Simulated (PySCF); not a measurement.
These compounds are isomers of formula C11H12.

A. 1,2-dihydro-3-methylnaphthalene (SMILES CC1=Cc2ccccc2CC1)
B. `c1(CC=C)ccccc1C=C`
C. SMILES C=CC#C/C=C\C#CC(C)C
D. SMILES C#C[C@@]1(C#CC)[C@@H]2CC[C@H]1C2
E. SMILES C=CC1=C[C@@H]2C(C(=C)C)=C[C@H]12

Spectrum 1. 13C{1H} NMR (computed): δ 136.2 (CH2), 129.1 (CH), 126.4 (CH), 125.8 (CH), 119.0 (C), 108.2 (C), 99.9 (C), 86.5 (C), 25.7 (CH3), 25.0 (CH).

Spectrum 2. 13C{1H} NMR (computed): δ 146.2 (C), 139.7 (C), 139.1 (C), 132.8 (CH), 132.2 (CH), 131.8 (CH), 130.8 (CH), 130.6 (CH), 32.6 (CH2), 32.3 (CH2), 26.8 (CH3).

Spectrum 3. 13C{1H} NMR (computed): δ 147.6 (CH), 145.0 (CH), 144.7 (C), 141.8 (C), 134.4 (CH), 134.0 (CH), 132.8 (CH), 132.6 (CH), 122.9 (CH2), 121.3 (CH2), 45.6 (CH2).

Spectrum 4. 13C{1H} NMR (computed): δ 165.6 (C), 164.1 (C), 146.9 (C), 145.0 (CH), 141.1 (CH), 139.2 (CH), 120.8 (CH2), 118.2 (CH2), 47.8 (CH), 45.6 (CH), 21.8 (CH3).

Spectrum 5. 13C{1H} NMR (computed): δ 91.0 (C), 87.2 (C), 84.8 (C), 75.4 (CH), 51.8 (CH), 39.0 (C), 37.1 (CH2), 28.2 (CH2), 4.8 (CH3).

- geometry from GFN2-xTB
- GIAO PBE0/pcSseg-1 shieldings
- program: PySCF 2.14
- no solvent model, one computed conformer, one averaged value for each set of equivalent atoms, no relativistic terms

Referencing at the same level of theory: 13C against TMS. Shifts are as computed. Against solution values, carbons near 30 ppm lie about +3 ppm off and those near 130 ppm about +5 ppm. Of 1211 compounds with measured shifts, 218 miss one by over three times the rms of a fit or turn the order of signals round; such compounds aren't used in these exercises.

Question: Match each spectrum to its structure.

Answer: 1–C, 2–A, 3–B, 4–E, 5–D.

- Spectrum 1 (C): 10 13C signals; δC 136.2 is a terminal =CH2 carbon; δC 129.1 is an alkene CH.
- Spectrum 2 (A): 11 13C signals; δC 146.2 is a fully substituted alkene carbon; δC 132.8 is an aromatic CH.
- Spectrum 3 (B): 11 13C signals; δC 147.6 is an alkene CH; δC 145.0 is an alkene CH.
- Spectrum 4 (E): 11 13C signals; δC 164.1 is a fully substituted alkene carbon; δC 146.9 is a fully substituted alkene carbon.
- Spectrum 5 (D): 9 13C signals; δC 91.0 is an alkyne carbon; δC 87.2 is an alkyne carbon.

Timing: 5 timed runs behind this (PBE0/pcSseg-1 NMR shielding; inputs of 23 atoms) took 35 s to 3.6 min of wall time each (median 50 s), on one thread of AMD EPYC 9R45 or Intel Xeon at 2.5 GHz (where recorded). Some hosts were shared with other jobs, which can slow a run.
